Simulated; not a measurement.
The numbers below are computed, except where a source is named.
Polarisability of the plutonium ion Pu+, [Rn] 5f6 7s1, at imaginary frequency. Code: a radial shooting solver on a logarithmic mesh with Libxc functionals. Model: scalar-relativistic Kohn-Sham, exchange-only LDA, spin-polarised, spherical densities, finite nucleus; open shells are filled with parallel spins first (spin-orbit coupling, left out, can overturn this in heavy ions); Fermi nuclear charge, rms radius 5.8948 fm. Response by self-consistent Sternheimer equations with the Hartree and adiabatic exchange-only LDA kernel, the relativistic mass of each level held fixed and spin-orbit coupling left out.

w (hartree)  alpha1(iw) (bohr^3)
0.00266                    65.61
0.0143                     65.00
0.0360                     61.97
0.0697                     54.49
0.118                      42.93
0.186                      30.75
0.280                      21.23
0.413                      14.86
0.605                      10.59
0.892                      7.401
1.35                       4.827
2.12                       2.803
3.59                       1.378
6.94                      0.5134
17.5                      0.1145

Static values: alpha1 = 65.63 bohr^3 (9.725 angstrom^3; uncoupled 144.3).

Run time: the run behind this took 5.3 s of wall time on one thread (processor not recorded).
